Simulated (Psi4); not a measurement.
C₃H₅BrClF, singlet, geometry from GFN2-xTB.

Psi4 was given this input:
```
memory 2 GB

molecule mol {
0 1
  C    -2.493764    0.473292   -0.041300
  C    -1.182984    1.246365   -0.135259
  C    -0.015736    0.348029   -0.492114
  F    -0.230298   -0.302172   -1.650129
  Cl    1.491398    1.296958   -0.677037
  Br    0.272925   -1.038419    0.872331
  H    -2.457920   -0.256288    0.764274
  H    -2.698935   -0.046462   -0.974315
  H    -3.308420    1.164176    0.156588
  H    -0.958622    1.740517    0.811098
  H    -1.254647    2.007866   -0.916423
}

set basis def2-sv(p)
set reference rks

energy('pbe')
print_variables()
```

Task: Estimate the total energy that Psi4 with PBE/def2-SV(P) returns for this input.

Result: -3250.066637 Ha

Task: Give the nuclear repulsion energy at the level PBE/def2-SV(P).

Result: 542.1708 Eh
